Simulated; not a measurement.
Values are calculated unless marked as measured or tabulated.
Species: the lanthanum ion La4+. Configuration: [Kr] 4d10 5s2 5p4 6p1 (not the ground configuration).

Level of theory: Dirac Kohn-Sham, exchange-only PBE, spin-unpolarised, spherical densities, finite nucleus; open shells fill j = l - 1/2 first; Fermi nuclear charge, rms radius 4.855 fm (a radial shooting solver on a logarithmic mesh with Libxc functionals).

Energy parts (hartree):
total: -8489.8476
kinetic: 9088.1569
electron-nucleus: -20576.0099
Hartree: 3197.4888
exchange: -199.4835

Orbitals (lengths in bohr, moments of r in powers of bohr; r(max) is where P^2 peaks):
1s1/2: occ. 2; eigenvalue (hartree) -1424.430; r(max) 0.01608; <r^2> 0.0008538; <r^4> 1.918e-06; <r> 0.02507
2s1/2: occ. 2; eigenvalue (hartree) -228.0116; r(max) 0.09109; <r^2> 0.01356; <r^4> 0.0003177; <r> 0.1070
2p1/2: occ. 2; eigenvalue (hartree) -215.1451; r(max) 0.06950; <r^2> 0.009959; <r^4> 0.0002005; <r> 0.08990
2p3/2: occ. 4; eigenvalue (hartree) -199.9607; r(max) 0.07466; <r^2> 0.01123; <r^4> 0.0002480; <r> 0.09600
3s1/2: occ. 2; eigenvalue (hartree) -50.00651; r(max) 0.2606; <r^2> 0.09285; <r^4> 0.01308; <r> 0.2849
3p1/2: occ. 2; eigenvalue (hartree) -44.58014; r(max) 0.2472; <r^2> 0.08769; <r^4> 0.01223; <r> 0.2747
3p3/2: occ. 4; eigenvalue (hartree) -41.62059; r(max) 0.2585; <r^2> 0.09532; <r^4> 0.01437; <r> 0.2867
3d3/2: occ. 4; eigenvalue (hartree) -32.11237; r(max) 0.2082; <r^2> 0.07844; <r^4> 0.01113; <r> 0.2577
3d5/2: occ. 6; eigenvalue (hartree) -31.47902; r(max) 0.2114; <r^2> 0.08061; <r^4> 0.01170; <r> 0.2615
4s1/2: occ. 2; eigenvalue (hartree) -11.33882; r(max) 0.6084; <r^2> 0.4822; <r^4> 0.3381; <r> 0.6537
4p1/2: occ. 2; eigenvalue (hartree) -9.34083; r(max) 0.6188; <r^2> 0.5164; <r^4> 0.3985; <r> 0.6739
4p3/2: occ. 4; eigenvalue (hartree) -8.70915; r(max) 0.6428; <r^2> 0.5580; <r^4> 0.4652; <r> 0.7007
4d3/2: occ. 4; eigenvalue (hartree) -5.43081; r(max) 0.6666; <r^2> 0.6680; <r^4> 0.7220; <r> 0.7593
4d5/2: occ. 6; eigenvalue (hartree) -5.32073; r(max) 0.6744; <r^2> 0.6845; <r^4> 0.7579; <r> 0.7688
5s1/2: occ. 2; eigenvalue (hartree) -2.86902; r(max) 1.384; <r^2> 2.511; <r^4> 8.991; <r> 1.499
5p1/2: occ. 2; eigenvalue (hartree) -2.28785; r(max) 1.496; <r^2> 3.022; <r^4> 13.26; <r> 1.641
5p3/2: occ. 2; eigenvalue (hartree) -2.17846; r(max) 1.553; <r^2> 3.250; <r^4> 15.30; <r> 1.703
6p1/2: occ. 1; eigenvalue (hartree) -0.93700; r(max) 3.330; <r^2> 13.51; <r^4> 251.1; <r> 3.485
6p3/2: occ. 0; eigenvalue (hartree) -0.90948; r(max) 3.434; <r^2> 14.28; <r^4> 279.9; <r> 3.584

The highest occupied level is 6p1/2 at -25.497 eV. The electron density at the nucleus is 3.517e+05 e/bohr^3. Summed over all electrons, <r^2> = 43.72 bohr^2, which gives a Langevin (diamagnetic) susceptibility term of -34.6 x 10^-6 cm^3/mol.

Run time: the calculation behind this took 0.18 s (wall time) on one thread of Intel Xeon Platinum 8259CL. The host was shared, so the time is rough.
